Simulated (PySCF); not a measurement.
**A survey of ³³S NMR shifts**

Level of theory: structure optimised with GFN2-xTB, GIAO PBE0/pcSseg-1 shieldings, in PySCF 2.14.0 with density-fitted response routines (fast rotation and ring inversion assumed for equivalent nuclei, a single conformation, no solvent model, no relativistic terms).

Shieldings were converted by a linear fit to measured shifts: ³³S (scatter 33.3 ppm rms vs sulfate, solution or neat liquid). A few per cent of atoms miss by over 2 rms, more outside the fitted compound classes.

(1) Give the ³³S shifts of `C[S@@](=O)c1ccc(C#N)s1`, `C#Cc1nnc(C(C)C)s1`, `C#Cc1ccc(S(=O)(=O)Cl)s1`.

(2) Match the shifts -46, -230, -330, -492, -594 ppm to `C/C=C/[P@@](C)(=S)C(F)(F)F`, `C/C=C/C(F)=C\S(C)(=O)=O`, `C#CCn1nccc1SC`, `N#CCC1SCCCS1`, `C[C@H]1C[P@](=S)(C(F)(F)F)C1`.

## Answers

(1) 
| compound | environment | δ (ppm) |
| --- | --- | --- |
| [CH3:1][S@@:2](=[O:3])[c:4]1[cH:5][cH:6][c:7]([C:8]#[N:9])[s:10]1 | S2: sulfoxide sulfur | -7 |
| [CH3:1][S@@:2](=[O:3])[c:4]1[cH:5][cH:6][c:7]([C:8]#[N:9])[s:10]1 | S10: aromatic ring sulfur | -74 |
| C#Cc1nnc(C(C)C)s1 | aromatic ring sulfur | -21 |
| [CH:1]#[C:2][c:3]1[cH:4][cH:5][c:6]([S:7](=[O:8])(=[O:9])[Cl:10])[s:11]1 | S7: sulfonyl sulfur | -26 |
| [CH:1]#[C:2][c:3]1[cH:4][cH:5][c:6]([S:7](=[O:8])(=[O:9])[Cl:10])[s:11]1 | S11: aromatic ring sulfur | -52 |

(2) -46: C/C=C/C(F)=C\S(C)(=O)=O (sulfone sulfur); -230: N#CCC1SCCCS1 (sulfide sulfur); -330: C#CCn1nccc1SC (sulfide sulfur); -492: C[C@H]1C[P@](=S)(C(F)(F)F)C1 (sulfur bonded to P); -594: C/C=C/[P@@](C)(=S)C(F)(F)F (sulfur bonded to P).

Run times: 8 timed runs behind this (PBE0/pcSseg-1 NMR shielding; inputs of 14 to 19 atoms) needed 39 s to 1.9 min of wall time each (median 59 s), on one thread of various Arm Neoverse and Intel Xeon processors (where recorded). Some hosts were shared with other jobs, which can slow a run.
